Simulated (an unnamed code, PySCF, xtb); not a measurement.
Complex: CH2O (SMILES C=O) (first 4 atoms) with GeH4 (SMILES [GeH4]); geometry from B3LYP-D3(BJ)/def2-TZVP.
(charge 0, multiplicity 1):
| atom | x (Å) | y (Å) | z (Å) |
|---|---|---|---|
| C | 0.3917 | -0.2763 | -0.1906 |
| O | 0.8273 | 0.5195 | 0.5945 |
| H | -0.2521 | -1.1179 | 0.1281 |
| H | 0.6116 | -0.2092 | -1.2728 |
| Ge | -0.1477 | -0.2065 | 3.6193 |
| H | -0.7140 | -1.1814 | 2.5733 |
| H | -0.6343 | 1.2172 | 3.3264 |
| H | 1.3840 | -0.2666 | 3.6158 |
| H | -0.6654 | -0.6411 | 5.0037 |

Monomers are frozen at their geometry in the pair; levels with a basis set take the counterpoise correction. Rows marked so take none.

Frozen-core correlation. Filled d and f shells under p-block atoms count as core. CBS(a, b) extrapolates the correlation energy as X⁻³ and adds the Hartree–Fock energy of set b. Rows in 3-21G, 6-31G* carry no dispersion term and start afresh at each structure (6-31G* with six Cartesian d functions); the Pople sets are all-electron and without relativity. MP2/6-31G* freezes PySCF's default core, which leaves 3d correlated.

Codes used: unnamed code (Gaussian orbitals); PySCF for 3-21G rows, 6-31G* rows, the dispersion terms; xtb for the GFN methods. Values without a source in brackets are computed.

```
level                                                     interaction energy (kJ/mol)
--------------------------------------------------------  ---------------------------
GFN2-xTB                                                                        -17.4
PBE-D4/def2-TZVPPD                                                               -8.0
r2SCAN-D3(BJ)/def2-TZVPPD                                                        -7.5
B97M-V/def2-TZVPPD                                                               -8.6
B3LYP/3-21G (no counterpoise)                                                   -22.6
B3LYP/def2-TZVPPD                                                                 ___
MP2/6-31G*                                                                        ___
MP2/aug-cc-pVQZ                                                                  -8.1
MP2/CBS(aug-cc-pVTZ, aug-cc-pVQZ) + ΔCCSD(T)/aug-cc-pVDZ                         -8.3
```

Q: Complete the blanks.

A: 
- B3LYP/def2-TZVPPD, interaction energy (kJ/mol): -0.9
- MP2/6-31G*, interaction energy (kJ/mol): -1.3

The unnamed code is a program for electronic structure.
